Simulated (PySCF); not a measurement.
These are PySCF with PBE-D3(BJ)/def2-TZVP values and carry that method's errors. All species are isolated molecules in the gas phase. 

Reference species (SMILES): `C=C=C[SiH3]` (neutral, multiplicity 1).

```json
{
 "S1 oscillator strength": "0.001",
 "HOMO–LUMO gap": "5.15 eV"
}
```

Changed species: `[SiH3]C#CC`.

**Question.** Predict the effect on the S1 oscillator strength and HOMO–LUMO gap.

**Answer.** the S1 oscillator strength hardly moves; the HOMO–LUMO gap rises by 0.59 eV, to 5.74 eV.
